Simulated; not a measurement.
The numbers below are computed, except where a source is named.
Species: Fr. Configuration: [Rn] 7d1 (not the ground configuration). Level of theory: scalar-relativistic Kohn-Sham, BLYP, spin-polarised, spherical densities, point nucleus; open shells are filled with parallel spins first (spin-orbit coupling, left out, can overturn this in heavy ions) (a radial shooting solver on a logarithmic mesh with Libxc functionals).

Normalised radial functions P(r) = r R(r), r in bohr:

| r | 6s up | 7d up |
|---|---|---|
| 0.0008216 | 0.0436 | 0.0000 |
| 0.001178 | 0.0553 | 0.0000 |
| 0.001675 | 0.0688 | 0.0000 |
| 0.0024 | 0.0837 | 0.0000 |
| 0.003413 | 0.0976 | 0.0000 |
| 0.004892 | 0.1072 | 0.0001 |
| 0.006956 | 0.1060 | 0.0002 |
| 0.00997 | 0.0849 | 0.0004 |
| 0.01418 | 0.0362 | 0.0011 |
| 0.02032 | -0.0431 | 0.0025 |
| 0.02889 | -0.1277 | 0.0055 |
| 0.04141 | -0.1637 | 0.0109 |
| 0.05888 | -0.0797 | 0.0183 |
| 0.0844 | 0.1184 | 0.0243 |
| 0.12 | 0.2322 | 0.0200 |
| 0.172 | 0.0302 | -0.0021 |
| 0.2446 | -0.2953 | -0.0294 |
| 0.3506 | -0.1682 | -0.0295 |
| 0.4985 | 0.3575 | 0.0120 |
| 0.7145 | 0.3820 | 0.0548 |
| 1.016 | -0.3329 | 0.0412 |
| 1.445 | -0.8788 | -0.0279 |
| 2.07 | -0.7234 | -0.1052 |
| 2.944 | -0.3007 | -0.1399 |
| 4.22 | -0.0595 | -0.1096 |
| 6 | -0.0049 | -0.0104 |
| 8.6 | -0.0001 | 0.1529 |
| 12.23 | 0.0000 | 0.3409 |
| 17.53 | 0.0000 | 0.2347 |
| 24.92 | 0.0000 | 0.0703 |
| 35.72 | 0.0000 | 0.0083 |

6s up: eigenvalue -31.305 eV, 5 radial nodes at r = 0.0169, 0.0689, 0.177, 0.394, 0.880 bohr, <r> = 1.76 bohr, 90 % of the charge inside 2.52 bohr. 7d up: eigenvalue -0.634 eV, 4 radial nodes at r = 0.168, 0.459, 1.28, 6.17 bohr, <r> = 13.9 bohr, 90 % of the charge inside 19.3 bohr.

The run behind this took 0.87 s of wall time on one thread (processor not recorded).
